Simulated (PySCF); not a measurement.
C2H4ClNOSi, SMILES N1=C[Si@](Cl)(O)C1. Atoms are numbered in the order given.

```xyz
10

O      1.4731     0.2554    -1.3002
Si     0.2242     0.0709    -0.2309
Cl     0.8699    -1.1710     1.3183
C     -0.8454     1.5317     0.2820
N     -1.9067     1.0820    -0.2919
C     -1.5103    -0.2062    -0.9422
H      2.3708     0.0609    -1.0044
H     -0.8504     2.4777     0.8402
H     -2.1195    -1.0459    -0.5724
H     -1.6314    -0.1497    -2.0359
```
Charge 0, spin multiplicity 1.

Geometry: B3LYP-D3(BJ)/def2-SVP. The structure was generated by enumeration; whether it is a known compound was not checked. One conformer was computed; it need not be the lowest.

Method: PySCF with PBE/def2-TZVP.

ESP charges are fitted to the potential on shells at 1.4 to 2.0 van der Waals radii. Atomic charges (e):

| atom | Löwdin | ESP fit | Mulliken | meta-Löwdin | IAO |
|---|---|---|---|---|---|
| O1 | -0.09 | -0.53 | -0.47 | -0.71 | -0.76 |
| Si2 | -0.17 | 0.21 | 0.53 | 1.03 | ? |
| Cl3 | 0.21 | -0.16 | -0.23 | -0.29 | -0.31 |
| C4 | -0.29 | 0.22 | -0.19 | -0.23 | -0.29 |
| N5 | 0.13 | -0.43 | -0.08 | -0.18 | ? |
| C6 | -0.36 | 0.04 | -0.25 | -0.38 | -0.47 |
| H7 | 0.18 | 0.41 | 0.32 | 0.36 | ? |
| H8 | 0.12 | 0.05 | 0.12 | 0.13 | 0.16 |
| H9 | 0.13 | 0.07 | 0.12 | 0.14 | ? |
| H10 | 0.13 | 0.11 | 0.12 | 0.14 | ? |

Some entries are withheld; supply them. (The exact figures need the calculation; the answer reports its results.)


- Si2, IAO: 1.17
- N5, IAO: -0.22
- H7, IAO: 0.38
- H9, IAO: 0.17
- H10, IAO: 0.17

Computed Mayer and Wiberg (Löwdin basis) orders of the bonds:
| bond | Mayer | Wiberg |
|---|---|---|
| O1–Si2 | 1.28 | 1.72 |
| Si2–Cl3 | 1.15 | 1.77 |
| Si2–C4 | 0.94 | 1.06 |
| C4–N5 | 1.90 | 2.24 |
| Si2–C6 | 1.00 | 1.06 |
| N5–C6 | 0.99 | 1.26 |
| O1–H7 | 0.87 | 1.01 |
| C4–H8 | 0.92 | 0.90 |
| C6–H9 | 0.93 | 0.88 |
| C6–H10 | 0.93 | 0.88 |
